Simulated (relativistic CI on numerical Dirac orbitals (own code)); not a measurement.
## Level scheme of Rf36+

Computed by Dirac-Coulomb-Breit CI, separate exchange-only KLI orbitals for each configuration, model QED, unscaled Slater integrals (own radial code, finite nucleus).

Configuration list (outside the closed core [Kr] 4d10 4f14): 5s2 5p6, 5s2 5p5 5d, 5s2 5p5 5f, 5s 5p6 5d, 5s2 5p5 5g, 5s 5p6 5f, 5s2 5p5 6s, 5s 5p6 5g, 5p6 5d2, 5p5 5d3, 5p5 5d2 5f, 5p5 5d2 5g, 5p5 5d2 6s. Double excitations out of closed p, d and f shells are left out; levels of such configurations are missing from the list, as are those of other unlisted configurations, and high levels can miss mixing partners.

| No. | Configuration | Term | J | E (eV) | % | Landé g |
| --- | --- | --- | --- | --- | --- | --- |
| 1 | 5s2 5p6 | 1S | 0 | 0.000 | 100 |  |
| 2 | 5s2 5p5 5d | 3P° | 0 | 134.730 | 100 |  |
| 3 | 5s2 5p5 5d | 3P° | 1 | 138.965 | 69 | 1.189 |
| 4 | 5s2 5p5 5d | 3F° | 3 | 140.768 | 56 | 1.068 |
| 5 | 5s2 5p5 5d | 3D° | 2 | 141.814 | 54 | 1.074 |
| 6 | 5s2 5p5 5d | 3F° | 4 | 164.292 | 100 | 1.247 |
| 7 | 5s2 5p5 5d | 1D° | 2 | 166.331 | 47 | 1.202 |
| 8 | 5s2 5p5 5d | 3D° | 3 | 170.491 | 69 | 1.230 |
| 9 | 5s2 5p5 5d | 1P° | 1 | 185.120 | 54 | 0.957 |
| 10 | 5s2 5p5 5d | 3F° | 2 | 293.889 | 73 | 0.765 |
| 11 | 5s2 5p5 5d | 1P° | 1 | 308.330 | 45 | 0.844 |
| 12 | 5s2 5p5 5d | 3P° | 2 | 321.122 | 45 | 1.278 |
| 13 | 5s2 5p5 5d | 3F° | 3 | 322.836 | 43 | 1.108 |
| 14 | 5s2 5p5 5f | 3D | 1 | 341.753 | 96 | 0.497 |
| 15 | 5s2 5p5 5f | 3D | 2 | 346.169 | 68 | 1.018 |
| 16 | 5s2 5p5 5f | 3G | 4 | 348.131 | 56 | 1.037 |
| 17 | 5s2 5p5 5f | 3F | 3 | 350.152 | 56 | 1.023 |
| 18 | 5s2 5p5 5f | 3G | 5 | 352.845 | 100 | 1.197 |
| 19 | 5s2 5p5 5f | 1F | 3 | 354.696 | 51 | 1.116 |
| 20 | 5s2 5p5 5f | 3F | 4 | 358.121 | 69 | 1.172 |
| 21 | 5s2 5p5 5f | 1D | 2 | 361.090 | 63 | 0.926 |
| 22 | 5s 5p6 5d | 3D | 1 | 400.269 | 96 | 0.496 |
| 23 | 5s 5p6 5d | 3D | 2 | 401.756 | 68 | 1.110 |
| 24 | 5s2 5p5 6s | 3P° | 2 | 404.878 | 100 | 1.497 |
| 25 | 5s2 5p5 6s | 1P° | 1 | 406.768 | 66 | 1.166 |
| 26 | 5s 5p6 5d | 3D | 3 | 424.435 | 98 | 1.323 |
| 27 | 5s 5p6 5d | 1D | 2 | 430.144 | 71 | 1.045 |
| 28 | 5s2 5p5 5f | 3G | 3 | 502.766 | 72 | 0.823 |
| 29 | 5s2 5p5 5f | 3F | 2 | 508.125 | 44 | 0.886 |
| 30 | 5s2 5p5 5f | 3D | 3 | 510.789 | 52 | 1.199 |
| 31 | 5s2 5p5 5f | 3G | 4 | 510.902 | 40 | 1.082 |
| 32 | 5s2 5p5 5g | 3F° | 2 | 520.665 | 99 | 0.665 |
| 33 | 5s2 5p5 5g | 3F° | 3 | 523.112 | 76 | 1.023 |
| 34 | 5s2 5p5 5g | 3H° | 6 | 523.949 | 100 | 1.164 |
| 35 | 5s2 5p5 5g | 3H° | 5 | 524.581 | 56 | 1.022 |
| 36 | 5s2 5p5 5g | 3F° | 4 | 526.224 | 43 | 1.126 |
| 37 | 5s2 5p5 5g | 1G° | 4 | 527.605 | 47 | 0.956 |
| 38 | 5s2 5p5 5g | 3G° | 5 | 528.861 | 69 | 1.138 |
| 39 | 5s2 5p5 5g | 1F° | 3 | 529.467 | 58 | 0.894 |
| 40 | 5s2 5p5 6s | 3P° | 0 | 560.924 | 100 |  |
| 41 | 5s2 5p5 6s | 3P° | 1 | 561.696 | 66 | 1.327 |
| 42 | 5s 5p6 5f | 3F° | 2 | 608.174 | 99 | 0.663 |
| 43 | 5s 5p6 5f | 3F° | 3 | 608.369 | 76 | 1.058 |
| 44 | 5s 5p6 5f | 3F° | 4 | 613.272 | 98 | 1.243 |
| 45 | 5s 5p6 5f | 1F° | 3 | 617.139 | 77 | 1.017 |
| 46 | 5s2 5p5 5g | 3H° | 4 | 680.008 | 72 | 0.859 |
| 47 | 5s2 5p5 5g | 3H° | 5 | 681.783 | 39 | 1.066 |
| 48 | 5s2 5p5 5g | 3F° | 4 | 681.791 | 56 | 1.154 |
| 49 | 5s2 5p5 5g | 3G° | 3 | 683.177 | 42 | 0.913 |
| 50 | 5s 5p6 5g | 3G | 3 | 783.967 | 100 | 0.748 |
| 51 | 5s 5p6 5g | 3G | 4 | 784.182 | 97 | 1.046 |
| 52 | 5s 5p6 5g | 3G | 5 | 784.637 | 100 | 1.198 |
| 53 | 5s 5p6 5g | 1G | 4 | 786.597 | 95 | 1.000 |
| 54 | 5p6 5d2 | 3F | 2 | 800.335 | 72 | 0.771 |
| 55 | 5p6 5d2 | 3P | 0 | 807.396 | 69 |  |
| 56 | 5p6 5d2 | 3F | 3 | 825.777 | 99 | 1.080 |
| 57 | 5p6 5d2 | 3P | 2 | 829.001 | 50 | 1.177 |
| 58 | 5p6 5d2 | 3P | 1 | 830.059 | 99 | 1.498 |
| 59 | 5p6 5d2 | 1G | 4 | 830.636 | 69 | 1.069 |
| 60 | 5p6 5d2 | 3F | 4 | 853.961 | 70 | 1.174 |
| 61 | 5p6 5d2 | 1D | 2 | 856.447 | 47 | 1.209 |
| 62 | 5p6 5d2 | 1S | 0 | 864.335 | 69 |  |
| 63 | 5p5 5d3(2D) | 3D° | 2 | 936.268 | 27 | 1.104 |
| 64 | 5p5 5d3(4F) | 5D° | 1 | 937.892 | 28 | 1.018 |
| 65 | 5p5 5d3(4F) | 5D° | 0 | 938.793 | 49 |  |
| 66 | 5p5 5d3(2D) | 3F° | 3 | 940.338 | 25 | 1.069 |
| 67 | 5p5 5d3(4F) | 5F° | 3 | 958.487 | 37 | 1.291 |
| 68 | 5p5 5d3(4P) | 5S° | 2 | 960.492 | 30 | 1.561 |
| 69 | 5p5 5d3(4F) | 5G° | 4 | 960.653 | 30 | 1.199 |
| 70 | 5p5 5d3(4F) | 5D° | 2 | 962.218 | 39 | 1.085 |

Energies count from the lowest computed level; ° marks odd parity. Percentages are summed over parent terms; the parents shown are those of the largest component, closed shells are left out there.

The mean weight of the leading LS term, summed over parents, in these 70 levels is 67 %, and that of the leading jj configuration (from the same eigenvectors) 95 %, so jj coupling describes them better and the LS labels are nominal.

At this charge energies of transitions that change n are usually good to better than 1 %, and those within a shell (Δn = 0) to a few per cent.

LS names give the leading component of a level, which can be under half, so a name can repeat, a term be missing and a line seem to break the LS rules.

Timing: the calculation behind this took 2.1 s on one thread of Arm Neoverse N1. The host was shared with other jobs, which can slow a run.
